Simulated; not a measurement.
All-electron atom: Ir3+ in [Kr] 4d10 4f14 5s1 5p6 5d7 (not the ground configuration).

Calculated with a radial shooting solver on a logarithmic mesh with Libxc functionals: non-relativistic Kohn-Sham, PBE, spin-polarised, spherical densities, point nucleus; open shells are filled with parallel spins first (spin-orbit coupling, left out, can overturn this in heavy ions); relativity is left out, which matters for an element this heavy.

Energy parts (hartree):
total: -16805.2153
kinetic: 16801.0971
electron-nucleus: -39928.0323
Hartree: 6648.1974
exchange-correlation: -326.4775

Orbitals (lengths in bohr, moments of r in powers of bohr; r(max) is where P^2 peaks):
| orbital | occ. | eigenvalue (hartree) | <r> | <r^2> | r(max) |
|---|---|---|---|---|---|
| 1s up | 1 | -2546.875 | 0.01967 | 0.0005168 | 0.01305 |
| 1s down | 1 | -2546.870 | 0.01967 | 0.0005168 | 0.01305 |
| 2s up | 1 | -423.6588 | 0.08293 | 0.008060 | 0.07100 |
| 2s down | 1 | -423.6460 | 0.08293 | 0.008060 | 0.07100 |
| 2p up | 3 | -406.8917 | 0.07011 | 0.005951 | 0.05509 |
| 2p down | 3 | -406.8811 | 0.07011 | 0.005951 | 0.05509 |
| 3s up | 1 | -99.23389 | 0.2098 | 0.05015 | 0.1944 |
| 3s down | 1 | -99.22709 | 0.2098 | 0.05015 | 0.1944 |
| 3p up | 3 | -91.38242 | 0.2001 | 0.04625 | 0.1830 |
| 3p down | 3 | -91.37535 | 0.2001 | 0.04625 | 0.1830 |
| 3d up | 5 | -76.74034 | 0.1750 | 0.03576 | 0.1440 |
| 3d down | 5 | -76.73081 | 0.1750 | 0.03576 | 0.1440 |
| 4s up | 1 | -21.59530 | 0.4644 | 0.2430 | 0.4351 |
| 4s down | 1 | -21.58166 | 0.4643 | 0.2428 | 0.4352 |
| 4p up | 3 | -18.24977 | 0.4696 | 0.2503 | 0.4350 |
| 4p down | 3 | -18.23524 | 0.4695 | 0.2501 | 0.4350 |
| 4d up | 5 | -12.12019 | 0.4808 | 0.2670 | 0.4290 |
| 4d down | 5 | -12.10295 | 0.4804 | 0.2664 | 0.4290 |
| 5s up | 1 | -4.14447 | 1.069 | 1.279 | 0.9766 |
| 5s down | 0 | -4.03453 | 1.067 | 1.276 | 0.9734 |
| 4f up | 7 | -3.98432 | 0.5209 | 0.3300 | 0.3892 |
| 4f down | 7 | -3.95971 | 0.5184 | 0.3262 | 0.3891 |
| 5p up | 3 | -3.10453 | 1.160 | 1.516 | 1.039 |
| 5p down | 3 | -2.99175 | 1.160 | 1.519 | 1.036 |
| 5d up | 5 | -1.48182 | 1.488 | 2.551 | 1.245 |
| 5d down | 2 | -1.37679 | 1.513 | 2.648 | 1.249 |

The highest occupied level is 5d down at -37.464 eV. The configuration is held as typed, so some empty levels lie below it. The electron density at the nucleus is 3.272e+05 e/bohr^3. Virial ratio -V/T = 2.00025. The density falls to 0.001 e/bohr^3 at r = 3.33 bohr. Summed over all electrons, <r^2> = 38.47 bohr^2, which gives a Langevin (diamagnetic) susceptibility term of -30.5 x 10^-6 cm^3/mol. The spin density at the nucleus is 163.2 e/bohr^3 (1s 0.3, 2s -0.1, 3s -0.1, 4s 0.2, 5s 162.7). Spin moment in Bohr magnetons: 4.

The run behind this took 0.3 s on one thread (processor not recorded).
